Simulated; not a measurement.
Reactions of AlBFH5Si (`F[B]([AlH2])[SiH3]`).

Calculated with an electronic-structure code (gas phase, PBE0-D4/def2-TZVP geometries, no zero-point term in ΔE). CBS: MP2 limit from def2 TZ/QZ plus the TZ coupled-cluster correction, frozen cores. This one scheme is used for every species. DFT in def2-TZVPP. For Ge outer-core shells are correlated without core-valence functions, which leaves a few kJ/mol of doubt a bond. Scalar relativity is left out up to krypton. Each species was taken in one conformer, which may not be the lowest. Close contacts that the SMILES don't draw, and that count in the energies: Al···N 2.15 Å in `NC(F)[B](F)[AlH2]`.

```json
{"reaction": "`F[B]([AlH2])[SiH3]` + `COB(F)Cl` → `F[B](F)[AlH2]` + `COB([SiH3])Cl`", "B2PLYP (kJ/mol)": "-49", "MP2/CBS(def2) (kJ/mol)": "-54", "PBE0-D4 (kJ/mol)": "-45", "ωB97X-V (kJ/mol)": "-47"}
{"reaction": "`F[B]([AlH2])[SiH3]` + `CC(C)(C)O` → `CC(C)(C)[O][AlH2]` + `FB[SiH3]`", "B2PLYP (kJ/mol)": "-184", "MP2/CBS(def2) (kJ/mol)": "-190", "PBE0-D4 (kJ/mol)": "-165", "ωB97X-V (kJ/mol)": "-177"}
{"reaction": "`F[B]([AlH2])[SiH3]` + `CO[SiH](S)Cl` → `[SiH3]O[SiH](S)Cl` + `C[B](F)[AlH2]`", "B2PLYP (kJ/mol)": "-240", "MP2/CBS(def2) (kJ/mol)": "-255", "PBE0-D4 (kJ/mol)": "-225", "ωB97X-V (kJ/mol)": "-232"}
{"reaction": "`F[B]([AlH2])[SiH3]` + `CSCS` → `CSCS[SiH3]` + `F[BH][AlH2]`", "B2PLYP (kJ/mol)": "-78", "MP2/CBS(def2) (kJ/mol)": "-96", "PBE0-D4 (kJ/mol)": "-77", "ωB97X-V (kJ/mol)": "-79"}
{"reaction": "`F[B]([AlH2])[SiH3]` + `NCN` → `NC[NH][AlH2]` + `FB[SiH3]`", "B2PLYP (kJ/mol)": "-146", "MP2/CBS(def2) (kJ/mol)": "-152", "PBE0-D4 (kJ/mol)": "-129", "ωB97X-V (kJ/mol)": "-138"}
{"reaction": "`F[B]([AlH2])[SiH3]` + `OC(O)=S` → `OC(=S)O[SiH3]` + `F[BH][AlH2]`", "B2PLYP (kJ/mol)": "-120", "MP2/CBS(def2) (kJ/mol)": "-130", "PBE0-D4 (kJ/mol)": "-103", "ωB97X-V (kJ/mol)": "-116"}
{"reaction": "`F[B]([AlH2])[SiH3]` + `N[CH](F)[GeH3]` → `NC(F)[B](F)[AlH2]` + `[SiH3][GeH3]`", "B2PLYP (kJ/mol)": "-107", "MP2/CBS(def2) (kJ/mol)": "-115", "PBE0-D4 (kJ/mol)": "-118", "ωB97X-V (kJ/mol)": "-113"}
{"reaction": "`F[B]([AlH2])[SiH3]` + `CSCN` → `NC[S][AlH2]` + `CB(F)[SiH3]`", "B2PLYP (kJ/mol)": "-208", "MP2/CBS(def2) (kJ/mol)": "-217", "PBE0-D4 (kJ/mol)": "-202", "ωB97X-V (kJ/mol)": "-202"}
{"reaction": "`F[B]([AlH2])[SiH3]` + `C=C(C)F` → `C=C(C)[SiH3]` + `F[B](F)[AlH2]`", "B2PLYP (kJ/mol)": "-252", "MP2/CBS(def2) (kJ/mol)": "-271", "PBE0-D4 (kJ/mol)": "-236", "ωB97X-V (kJ/mol)": "-241"}
{"reaction": "`F[B]([AlH2])[SiH3]` + `C[SiH2]N` → `N[SiH2][SiH3]` + `C[B](F)[AlH2]`", "B2PLYP (kJ/mol)": "-32", "MP2/CBS(def2) (kJ/mol)": "-32", "PBE0-D4 (kJ/mol)": "-37", "ωB97X-V (kJ/mol)": "-34"}
```

Task: Give the CCSD(T)/CBS values in the same order. (An estimate is asked.)

Result: the program gave: -50, -179, -240, -83, -141, -120, -113, -207, -255, -31 kJ/mol.

Largest T1 diagnostic: 0.016, for `OC(O)=S`.

Wall-clock times of runs on species here (6 to 17 atoms): PBE0-D4/def2-TZVPP single point (27 runs), 0.8 to 11 s each on 2 to 4 threads, plus one NVIDIA H100 GPU for one of the runs; wB97X-V/def2-TZVPP single point (27 runs), 2.6 to 18 s each on 2 to 4 threads, plus one NVIDIA H100 GPU for one of the runs; PBE0-D4/def2-TZVP relaxation (27 runs), 3.3 s to 4.2 min each on 2 to 4 threads, plus one NVIDIA H100 GPU for 2 of the runs; CCSD(T)/def2-TZVPP single point (27 runs), 6.5 s to 17 min each on 2 to 4 threads, plus one NVIDIA H100 GPU for 3 of the runs; PBE0-D4/def2-TZVP vibrational analysis (20 runs), 26 s to 3.7 min each on 2 to 4 threads, plus one NVIDIA H100 GPU for one of the runs. They ran on various AMD EPYC, Arm Neoverse and Intel Xeon processors (where recorded). Some hosts and some GPUs were shared with other jobs. The program was a development build.
